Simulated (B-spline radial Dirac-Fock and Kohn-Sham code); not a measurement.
Method: Dirac-Fock densities. Computed with a B-spline atomic structure program.

**Question.** This computed X-ray form factor belongs to an atom or ion in its tabulated ground configuration. Which?

```tsv
sin θ/λ (Å⁻¹)	f₀
0.3	43.227
0.5	35.619
1.4	16.118
1.8	13.078
3	6.617
3.5	5.488
4	4.826
5	3.887
6	3.047
```

**Answer.** Gd¹⁵⁺, with 49 electrons in [Kr] 4d10 4f3. f₀ tends to the number of electrons as s goes to zero, which the first rows give only roughly, and the rate of fall reflects the nuclear charge, 64.

**Question.** This computed X-ray form factor belongs to an atom or ion in its tabulated ground configuration. Which?

```csv
sin θ/λ (Å⁻¹),f₀
0.09,22.904
0.18,22.621
0.23,22.386
0.37,21.460
0.75,17.553
1.52,9.617
1.93,7.320
2.44,5.839
3.92,3.608
```

**Answer.** In²⁶⁺, with 23 electrons in [Ar] 3d5. f₀ tends to the number of electrons as s goes to zero, which the first rows give only roughly, and the rate of fall reflects the nuclear charge, 49.

**Question.** This computed X-ray form factor belongs to an atom or ion in its tabulated ground configuration. Which?

| sin θ/λ (Å⁻¹) | f₀ |
| --- | --- |
| 0.15 | 26.711 |
| 0.25 | 26.207 |
| 0.3 | 25.868 |
| 0.35 | 25.475 |
| 0.45 | 24.545 |
| 0.8 | 20.232 |
| 1 | 17.487 |
| 3.5 | 4.507 |
| 6 | 2.048 |

**Answer.** I²⁶⁺, with 27 electrons in [Ar] 3d9. f₀ tends to the number of electrons as s goes to zero, which the first rows give only roughly, and the rate of fall reflects the nuclear charge, 53.

**Question.** This computed X-ray form factor belongs to an atom or ion in its tabulated ground configuration. Which?

| sin θ/λ (Å⁻¹) | f₀ |
| --- | --- |
| 0.05 | 48.937 |
| 0.2 | 48.007 |
| 0.3 | 46.810 |
| 0.4 | 45.211 |
| 0.45 | 44.282 |
| 0.7 | 38.744 |
| 0.8 | 36.307 |
| 1.2 | 27.092 |
| 6 | 4.758 |

**Answer.** Fr³⁸⁺, with 49 electrons in [Kr] 4d10 4f3. f₀ tends to the number of electrons as s goes to zero, which the first rows give only roughly, and the rate of fall reflects the nuclear charge, 87.

**Question.** This computed X-ray form factor belongs to an atom or ion in its tabulated ground configuration. Which?

| sin θ/λ (Å⁻¹) | f₀ |
| --- | --- |
| 0.2 | 24.843 |
| 0.3 | 24.649 |
| 0.45 | 24.220 |
| 0.6 | 23.636 |
| 1.1 | 20.806 |
| 1.6 | 17.242 |
| 1.8 | 15.793 |
| 3 | 8.995 |
| 3.5 | 7.392 |

**Answer.** Au⁵⁴⁺, with 25 electrons in [Ar] 3d7. f₀ tends to the number of electrons as s goes to zero, which the first rows give only roughly, and the rate of fall reflects the nuclear charge, 79.
